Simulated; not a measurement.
Species: No III. Configuration: [Rn] 5f12 7s2 (not the ground configuration).

All-electron calculation, scalar-relativistic Kohn-Sham, BLYP, spin-polarised, spherical densities, finite nucleus; open shells are filled with parallel spins first (spin-orbit coupling, left out, can overturn this in heavy ions); Fermi nuclear charge, rms radius 5.9 fm (estimated from 0.836 A^(1/3) + 0.57 fm). Program: a radial shooting solver on a logarithmic mesh with Libxc functionals.

Energy parts (eV):
total: -994349.62
kinetic: 1228838.60
electron-nucleus: -2569460.77
Hartree: 361828.05
exchange-correlation: -15555.50

Orbitals (lengths in bohr, moments of r in powers of bohr):
| orbital | occ. | eigenvalue (eV) | <r> | <r^2> |
|---|---|---|---|---|
| 1s up | 1 | -149979.7 | 0.01161 | 0.0001927 |
| 1s down | 1 | -149979.7 | 0.01161 | 0.0001927 |
| 2s up | 1 | -29246.00 | 0.04870 | 0.002838 |
| 2s down | 1 | -29245.98 | 0.04870 | 0.002838 |
| 2p up | 3 | -23289.65 | 0.04691 | 0.002706 |
| 2p down | 3 | -23289.64 | 0.04691 | 0.002706 |
| 3s up | 1 | -7639.186 | 0.1261 | 0.01824 |
| 3s down | 1 | -7638.853 | 0.1261 | 0.01824 |
| 3p up | 3 | -6023.378 | 0.1329 | 0.02051 |
| 3p down | 3 | -6023.019 | 0.1329 | 0.02051 |
| 3d up | 5 | -4839.635 | 0.1216 | 0.01727 |
| 3d down | 5 | -4839.348 | 0.1216 | 0.01727 |
| 4s up | 1 | -2077.403 | 0.2703 | 0.08242 |
| 4s down | 1 | -2077.190 | 0.2703 | 0.08242 |
| 4p up | 3 | -1551.962 | 0.2959 | 0.09940 |
| 4p down | 3 | -1551.786 | 0.2959 | 0.09939 |
| 4d up | 5 | -1100.885 | 0.3057 | 0.1073 |
| 4d down | 5 | -1100.687 | 0.3056 | 0.1073 |
| 4f up | 7 | -650.6727 | 0.2945 | 0.1005 |
| 4f down | 7 | -650.3553 | 0.2945 | 0.1005 |
| 5s up | 1 | -503.6504 | 0.5453 | 0.3324 |
| 5s down | 1 | -502.6837 | 0.5450 | 0.3320 |
| 5p up | 3 | -333.9001 | 0.6204 | 0.4319 |
| 5p down | 3 | -332.6889 | 0.6200 | 0.4314 |
| 5d up | 5 | -177.6211 | 0.7130 | 0.5768 |
| 5d down | 5 | -176.2688 | 0.7127 | 0.5765 |
| 5f up | 7 | -34.8456 | 0.9786 | 1.148 |
| 5f down | 5 | -33.5814 | 0.9844 | 1.165 |
| 6s up | 1 | -91.2997 | 1.180 | 1.553 |
| 6s down | 1 | -90.2532 | 1.183 | 1.562 |
| 6p up | 3 | -50.6153 | 1.479 | 2.457 |
| 6p down | 3 | -49.9170 | 1.486 | 2.482 |
| 7s up | 1 | -19.8595 | 2.896 | 9.340 |
| 7s down | 1 | -19.7436 | 2.909 | 9.421 |

The highest occupied level is 7s down at -19.744 eV. Summed over all electrons, <r^2> = 63.17 bohr^2, which gives a Langevin (diamagnetic) susceptibility term of -50 x 10^-6 cm^3/mol. The density falls to 0.001 e/bohr^3 at r = 4.32 bohr. Spin moment in Bohr magnetons: 2. The spin density at the nucleus is -1.73 e/bohr^3 (1s 0.02, 2s -2.01, 3s -13.81, 4s 12.91, 5s -41.86, 6s 36.51, 7s 6.50).

The calculation behind this took 0.45 s of wall time on one thread (processor not recorded).
